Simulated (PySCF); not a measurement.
NICS in isomers of C6H9NOSi.

NICS = −σ at a ghost point: NICS(0) at the centroid of the ring atoms, NICS(1) 1 Å to either side along the normal of their mean plane, zz for the tensor component along that normal. Level: GIAO PBE0/pcSseg-1 (PySCF, non-relativistic, gas phase) on the GFN2-xTB geometries, one conformer each. Atom numbers follow the mapped SMILES.

**Question.** Order these rings by mean NICS(1)zz, lowest (most negative) first (ppm).
A. ring C2–C3–C4–Si9 in `[CH2:1]=[C:2]1[CH2:3][C@:4]([C:5]#[N:6])([CH2:7][OH:8])[SiH2:9]1`
B. ring C3–C4–C5–C8–Si9 in `[N:1]#[C:2][C@@H:3]1[CH2:4][C@H:5]([CH:6]=[O:7])[CH2:8][SiH2:9]1`
C. ring C3–C4–N6–Si7–C8 in `[CH:1]#[C:2][C@@H:3]1[C:4](=[O:5])[NH:6][SiH2:7][C@@H:8]1[CH3:9]`
D. ring C7–C8–C9 in `[N:1]#[C:2]/[CH:3]=[CH:4]/[SiH2:5][O:6][CH:7]1[CH2:8][CH2:9]1`
E. ring C3–C4–C5–C6–O9 in `[CH2:1]=[N:2][c:3]1[cH:4][cH:5][c:6]([SiH2:7][CH3:8])[o:9]1`
F. ring C4–C5–C6–C7–C8–C9 in `[NH2:1][SiH2:2][O:3][c:4]1[cH:5][cH:6][cH:7][cH:8][cH:9]1`
G. ring C4–C5–Si6–C7–C8–C9 in `[O:1]=[CH:2][NH:3][C:4]1=[CH:5][SiH2:6][CH:7]=[CH:8][CH2:9]1`

**Answer.** F (-27.5), E (-22.9), D (-21.3), B (-6.0), C (-2.4), G (2.0), A (3.5).

| SMILES | ring | NICS(0) | NICS(1) | NICS(1)zz | HOMA | rms pucker (Å) | ring atoms with four or more neighbours |
| --- | --- | --- | --- | --- | --- | --- | --- |
| N[SiH2]Oc1ccccc1 | 6-membered carbocycle; formal bonds all aromatic | -9.4 | -11.1 | -27.5 | 1.00 | 0.00 | 0 |
| C=Nc1ccc([SiH2]C)o1 | 5-membered ring with O; formal bonds all aromatic | -9.6 | -9.3 | -22.9 | 0.45 | 0.00 | 0 |
| N#C/C=C/[SiH2]OC1CC1 | 3-membered carbocycle; formal bonds all single | -39.6 | -8.2 | -21.3 | – | 0.00 | 3 |
| N#C[C@@H]1C[C@H](C=O)C[SiH2]1 | 5-membered ring with Si; formal bonds all single | -5.7 | -4.2 | -6.0 | – | 0.21 | 5 |
| C#C[C@@H]1C(=O)N[SiH2][C@@H]1C | 5-membered ring with N and Si; formal bonds all single | -4.6 | -3.2 | -2.4 | – | 0.15 | 3 |
| O=CNC1=C[SiH2]C=CC1 | 6-membered ring with Si; formal bonds 2 double, 4 single | 0.1 | -1.3 | 2.0 | – | 0.00 | 2 |
| C=C1C[C@](C#N)(CO)[SiH2]1 | 4-membered ring with Si; formal bonds all single | 2.4 | -0.8 | 3.5 | – | 0.04 | 3 |

NICS(0) gives another order. The isotropic NICS(1) gives the same order. HOMA uses Krygowski's 1993 parameters; it is left out where a ring has a four-coordinate atom, a triple bond, no multiple bond or a kind of bond without parameters. NICS(1) and NICS(1)zz are means over the two faces.

Time and hardware: 7 timed runs behind this (PBE0/pcSseg-1 NMR shielding; inputs of 18 atoms) took 33 to 87 s of wall time each (median 65 s), on one thread of various Arm Neoverse and Intel Xeon processors (where recorded). Some machines were shared with other jobs.
